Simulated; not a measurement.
Pa9+, configuration [Hg] 6p2 (the NIST ground configuration).

All-electron calculation, scalar-relativistic Kohn-Sham, SCAN, spin-polarised, spherical densities, finite nucleus; open shells are filled with parallel spins first (spin-orbit coupling, left out, can overturn this in heavy ions); meta-GGA in the generalised Kohn-Sham scheme; Fermi nuclear charge, rms radius 5.6995 fm. Program: a radial shooting solver on a logarithmic mesh with Libxc functionals.

Energy parts (eV):
part                       energy
total                  -739509.69
kinetic                 864917.44
electron-nucleus      -1857694.89
Hartree                 265782.32
exchange-correlation    -12514.56

Orbitals (lengths in bohr, moments of r in powers of bohr):
| orbital | occ. | eigenvalue (eV) | <r> |
|---|---|---|---|
| 1s up | 1 | -113135.1 | 0.01388 |
| 1s down | 1 | -113135.0 | 0.01388 |
| 2s up | 1 | -21201.31 | 0.05824 |
| 2s down | 1 | -21201.24 | 0.05824 |
| 2p up | 3 | -17705.34 | 0.05412 |
| 2p down | 3 | -17705.23 | 0.05412 |
| 3s up | 1 | -5439.952 | 0.1502 |
| 3s down | 1 | -5439.861 | 0.1502 |
| 3p up | 3 | -4462.320 | 0.1542 |
| 3p down | 3 | -4462.216 | 0.1542 |
| 3d up | 5 | -3595.120 | 0.1403 |
| 3d down | 5 | -3595.005 | 0.1403 |
| 4s up | 1 | -1474.673 | 0.3257 |
| 4s down | 1 | -1474.559 | 0.3257 |
| 4p up | 3 | -1153.764 | 0.3501 |
| 4p down | 3 | -1153.663 | 0.3501 |
| 4d up | 5 | -823.7285 | 0.3639 |
| 4d down | 5 | -823.5813 | 0.3639 |
| 4f up | 7 | -473.5235 | 0.3618 |
| 4f down | 7 | -473.3216 | 0.3617 |
| 5s up | 1 | -418.1096 | 0.6806 |
| 5s down | 1 | -418.1171 | 0.6817 |
| 5p up | 3 | -319.1138 | 0.7621 |
| 5p down | 3 | -319.2743 | 0.7624 |
| 5d up | 5 | -211.7402 | 0.8873 |
| 5d down | 5 | -211.4829 | 0.8836 |
| 6s up | 1 | -154.3984 | 1.397 |
| 6s down | 1 | -151.2491 | 1.384 |
| 6p up | 2 | -125.0523 | 1.582 |

The highest occupied level is 6p up at -125.05 eV. The spin density at the nucleus is -31.35 e/bohr^3 (1s -2.24, 2s 0.93, 3s 4.50, 4s 7.01, 5s 26.49, 6s -68.05). The electron density at the nucleus is 6.296e+06 e/bohr^3 (large components only).

Empty levels of this run are not shown, since the potential may be unsettled where no density lies.

Time and hardware: the run behind this took 0.31 s of wall time on one thread (processor not recorded).
